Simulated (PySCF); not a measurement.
Ga, doublet.

The PySCF input:
```python
from pyscf import gto, scf, dft

mol = gto.M(
    atom='''
Ga    0.00000000    0.00000000    0.00000000
''',
    basis='def2-svp',
    spin=1,
    verbose=3,
)

mf = dft.UKS(mol)
mf.xc = 'm062x'
mf.kernel()
mf.analyze()
```

Q: What does this run give for the <S^2>, dipole moment, total energy, number of basis functions, HOMO energy?

A: 
```yaml
"<S^2>": 0.754
dipole_moment: 0.00 D
total_energy: -1924.5588 Eh
number_of_basis_functions: 32
HOMO energy: -4.42 eV
```

These values belong to the state on which the SCF converged, which isn't shown to be the lowest.
